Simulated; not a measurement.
# Four-centre ligand exchange

Start structure (CH13FOSi4Zn, closed shell), relaxed at PBE0-D4/def2-TZVP:

```json
{"atom": "Zn1", "x (Å)": "-0.4989", "y (Å)": "0.5655", "z (Å)": "2.2569"}
{"atom": "C2", "x (Å)": "-1.3830", "y (Å)": "0.7132", "z (Å)": "3.9568"}
{"atom": "O3", "x (Å)": "0.6203", "y (Å)": "0.4357", "z (Å)": "0.8511"}
{"atom": "Si4", "x (Å)": "0.7844", "y (Å)": "-0.1199", "z (Å)": "-0.6570"}
{"atom": "Si5", "x (Å)": "-0.5947", "y (Å)": "1.0554", "z (Å)": "-2.1647"}
{"atom": "Si6", "x (Å)": "0.1365", "y (Å)": "-2.3663", "z (Å)": "-0.9033"}
{"atom": "Si7", "x (Å)": "2.9760", "y (Å)": "0.1173", "z (Å)": "-1.4577"}
{"atom": "H8", "x (Å)": "-2.2727", "y (Å)": "0.7994", "z (Å)": "-0.1682"}
{"atom": "F9", "x (Å)": "-2.4467", "y (Å)": "0.7181", "z (Å)": "0.7518"}
{"atom": "H10", "x (Å)": "-2.0033", "y (Å)": "-0.1684", "z (Å)": "4.1306"}
{"atom": "H11", "x (Å)": "-0.6673", "y (Å)": "0.8014", "z (Å)": "4.7754"}
{"atom": "H12", "x (Å)": "-2.0307", "y (Å)": "1.5919", "z (Å)": "3.9610"}
{"atom": "H13", "x (Å)": "-0.6144", "y (Å)": "0.4607", "z (Å)": "-3.5280"}
{"atom": "H14", "x (Å)": "-0.2912", "y (Å)": "2.5085", "z (Å)": "-2.2674"}
{"atom": "H15", "x (Å)": "-2.0359", "y (Å)": "0.9977", "z (Å)": "-1.7081"}
{"atom": "H16", "x (Å)": "0.2724", "y (Å)": "-2.7928", "z (Å)": "-2.3241"}
{"atom": "H17", "x (Å)": "-1.2891", "y (Å)": "-2.5403", "z (Å)": "-0.4988"}
{"atom": "H18", "x (Å)": "0.9640", "y (Å)": "-3.2690", "z (Å)": "-0.0552"}
{"atom": "H19", "x (Å)": "3.0247", "y (Å)": "-0.3554", "z (Å)": "-2.8704"}
{"atom": "H20", "x (Å)": "3.4142", "y (Å)": "1.5399", "z (Å)": "-1.4236"}
{"atom": "H21", "x (Å)": "3.9350", "y (Å)": "-0.6923", "z (Å)": "-0.6570"}
```

The step: CH₁₂OSi₄Zn ([CH3][Zn][O][Si]([SiH3])([SiH3])[SiH3]) + HF → ZnSi₄H₉OF ([F][Zn][O][Si]([SiH3])([SiH3])[SiH3]) + CH₄; bonds formed: Zn1–F9, C2–H8; bonds broken: Zn1–C2, H8–F9. Basis: def2-TZVPP and def2-QZVPP; cores frozen in the correlated methods. The 3s and 3p shells of Cu and Zn are frozen; filled d shells are correlated. Extrapolation: Hartree–Fock as exp(−7.88 √X), correlation as X^−2.97. Energies below are by CCSD(T) at an estimated basis limit (MP2 extrapolated from triple and quadruple zeta, plus CCSD(T) − MP2 in triple zeta).

Task: What are the electronic barrier and the energy of the step, from the start structure to the end structure? (Judge from chemistry; the value comes from the calculation.)

Result: Computed: Barrier 22.31 kcal/mol; step energy -12.48 kcal/mol (downhill); reverse barrier, their difference, 34.79 kcal/mol. Barrier and step energy count from the start structure, the reverse barrier from the end structure.

The saddle point: One imaginary mode of 1098i cm⁻¹.
| pair | start (Å) | saddle (Å) | end (Å) |
| --- | --- | --- | --- |
| Zn1–F9 | 2.47 | 2.01 | 1.74 |
| C2–H8 | 4.22 | 1.39 | 1.09 |
| Zn1–C2 | 1.92 | 2.10 | 2.90 |
| H8–F9 | 0.94 | 1.21 | 2.58 |

Zero-point energy (harmonic, PBE0-D4): ZPE is 79.66 kcal/mol at the start and 77.18 kcal/mol at the saddle, so the barrier goes from 22.31 to 19.84 kcal/mol.

No T1 diagnostic of these runs exceeds 0.016.

Labels in which every atom is bracketed show which atoms are joined, not bond orders.

For scale, one of the runs: CCSD(T)/def2-TZVPP, 507 basis functions, launched by `dft run in.yaml --threads 4 --pin off --events-out ev --progress --plain --max-ram 66560MiB --backend cuda --devices 0, --max-vram 37GiB`. Hardware: 4 CPU threads of an AMD EPYC 7R13 and a share of one NVIDIA H100, shared host. Wall time 82 s; peak host memory 1.4 GiB.
